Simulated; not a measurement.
**Ligand exchange: CBr3F + GaH2Br → CHBr2F + GaHBr2**

Species: CBr3F (tribromofluoromethane) `FC(Br)(Br)Br`, singlet; GaH2Br `[GaH2][Br]`, singlet; CHBr2F `FC(Br)Br`, singlet; GaHBr2 `[Br][GaH][Br]`, singlet. The partners trade Br for H: C–Br and Ga–H bonds give way to C–H and Ga–Br.

Shapes, held fixed at every level: PBE0-D4/def2-TZVP. Programs: an electronic-structure code. The zero-point and thermal change to 298 K, harmonic and unscaled (PBE0-D4/def2-TZVP), is +13.6 kJ/mol.

```
              level                    kind  ΔH(298 K) (kJ/mol)  less CCSD(T)/def2-TZVPP
      HF/def2-TZVPP            Hartree–Fock              -240.4                    -36.1
B3LYP-D4/def2-TZVPP           global hybrid              -201.4                     +2.9
 PBE0-D4/def2-TZVPP           global hybrid              -203.7                     +0.6
 wB97X-V/def2-TZVPP  range-separated hybrid              -201.4                     +2.9
     MP2/def2-TZVPP     perturbation theory              -201.5                     +2.8
    CCSD/def2-TZVPP   coupled cluster or CI              -210.3                     -6.0
 CCSD(T)/def2-TZVPP   coupled cluster or CI              -204.3                      0.0
```

The highest level, CCSD(T)/def2-TZVPP, gives ΔH(298 K) = -204.3 kJ/mol; the levels span -240.4 to -201.4. The column of differences is taken from that level and isn't an error. No measured value is set beside it here. Relativity is left out for Br, Ga. Outer-core shells of Br, Ga are correlated, in sets that cover them unevenly.

Time and hardware: 20 timed runs behind this (inputs of 4 to 5 atoms) took 1.2 s to 3.2 min of wall time each (median 7 s), on 2 to 4 threads of Arm Neoverse V1 or Arm Neoverse V2 (where recorded). For example: PBE0-D4/def2-TZVPP single point (4 runs), 1.2 to 3.8 s each; PBE0-D4/def2-TZVP vibrational analysis (4 runs), 30 s to 2 min each. This isn't a like-for-like benchmark. Some hosts were shared, and the program was a development build.
